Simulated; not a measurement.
A set of 12 reactions (substitution), with CCSD(T)/CBS values in kJ/mol:

| reaction | ΔE |
| --- | --- |
| `CNCC(F)(F)F` + `OBCl` → `FC(F)(F)OBCl` + `CNC` | 42.5 |
| `BCC(C)=O` + `[OH][Ga]([OH])[Br]` → `C[O][Ga]([OH])[Br]` + `BCC=O` | 88.7 |
| `NC[SiH](N)F` + `O[SiH3]` → `NCO[SiH3]` + `N[SiH2]F` | 52.7 |
| `C[Si](O)(F)F` + `BSC(O)O` → `BSC(O)OC` + `O[SiH](F)F` | 97.0 |
| `CCC(=O)CC` + `N[SiH2][SiH2]N` → `CN[SiH2][SiH2]N` + `CCC(C)=O` | 43.3 |
| `FCC1(F)C=N1` + `N=CF` → `F/C=N\CF` + `FC1C=N1` | 26.3 |
| `CC(=N)CF` + HCl → `CC(=N)CCl` + H–F | -23.7 |
| `C=C[SiH2]S` + `OCc1ccccc1` → `C=COCc1ccccc1` + `[SiH3]S` | 63.2 |
| `C[O][Mo](=[S])(=[S])[N](C)C` + `COB(N)O` → `COB(N)OC` + `C[N](C)[Mo]([OH])(=[S])=[S]` | 14.9 |
| `N[SiH2]NCO` + `C#CS` → `C#CSCO` + `N[SiH2]N` | -16.2 |
| `C#C[SiH](F)CF` + `CSS` → `CSSCF` + `C#C[SiH2]F` | 8.2 |
| `C[O][SnH2][S]C` + `C=C1N[SiH2]1` → `C=C1[SiH2]N1C` + `C[O][SnH2][SH]` | 2.9 |

Isolated molecules relaxed with PBE0-D4/def2-TZVP; ΔE leaves out vibrations. CCSD(T)/CBS is the MP2 limit (def2-TZVPP, def2-QZVPP) plus CCSD(T) − MP2 in def2-TZVPP, frozen cores. This one scheme is used for every species. Functionals use def2-TZVPP. B3LYP here is the variant with VWN-RPA as its local correlation; programs differ in this. Elements past krypton have def2 core potentials. For Br, Ga, Mo, Sn outer-core shells are correlated without core-valence functions, which leaves a few kJ/mol of doubt a bond. Scalar relativity is left out up to krypton. Each species was taken in one conformer, which may not be the lowest.

Give the mean, mean absolute and largest difference (level minus CCSD(T)/CBS, kJ/mol) for: PBE-D4, r2SCAN-D4, PBE0-D4, B3LYP-D4, ωB97X-V, PBE0, B3LYP, HF/def2-TZVPP, MP2/def2-TZVPP, SCS-MP2/def2-TZVPP, CCSD/def2-TZVPP, HF/def2-QZVPP, MP2/def2-QZVPP, MP2/CBS(def2). (Estimate.)

Computed: 
| level | mean | mean absolute | largest |
| --- | --- | --- | --- |
| PBE-D4 | -3.1 | 4.8 | -10.7 |
| r2SCAN-D4 | -1.6 | 4.7 | 13.7 |
| PBE0-D4 | -1.6 | 3.3 | 7.1 |
| B3LYP-D4 | -3.5 | 5.5 | 11.3 |
| ωB97X-V | -2.0 | 4.9 | 13.4 |
| PBE0 | -1.7 | 4.2 | 10.9 |
| B3LYP | -3.5 | 7.0 | 18.3 |
| HF/def2-TZVPP | -3.9 | 10.1 | 24.0 |
| MP2/def2-TZVPP | -0.6 | 2.1 | -4.7 |
| SCS-MP2/def2-TZVPP | -2.2 | 3.3 | -6.0 |
| CCSD/def2-TZVPP | -0.7 | 4.0 | 9.4 |
| HF/def2-QZVPP | -4.1 | 10.2 | 23.9 |
| MP2/def2-QZVPP | -0.1 | 2.9 | -8.3 |
| MP2/CBS(def2) | 0.5 | 3.9 | -10.9 |

The largest T1 diagnostic in the set is 0.023, for `C[N](C)[Mo]([OH])(=[S])=[S]` (customary mark 0.02).

CCSD(T)/CBS is a level of theory with its own doubt, and the functionals carry their triple-zeta basis error, so these figures describe this set and don't rank the functionals.

Wall times of runs on species here (2 to 20 atoms): PBE-D4/def2-TZVPP single point (48 runs), 0.2 to 13 s each on 2 to 8 threads, plus one NVIDIA H100 GPU for 9 of the runs; r2SCAN-D4/def2-TZVPP single point (48 runs), 0.5 to 14 s each on 2 to 8 threads, plus one NVIDIA H100 GPU for 9 of the runs; MP2/def2-QZVPP single point (41 runs), 3.9 to 45 s each on 2 to 8 threads, plus one NVIDIA H100 GPU for 12 of the runs; PBE0-D4/def2-TZVP vibrational analysis (36 runs), 1.2 s to 9.2 min each on 2 to 8 threads, plus one NVIDIA H100 GPU for 5 of the runs. They ran on various AMD EPYC, Arm Neoverse and Intel Xeon processors (where recorded). Some hosts and some GPUs were shared with other jobs. The program was a development build.
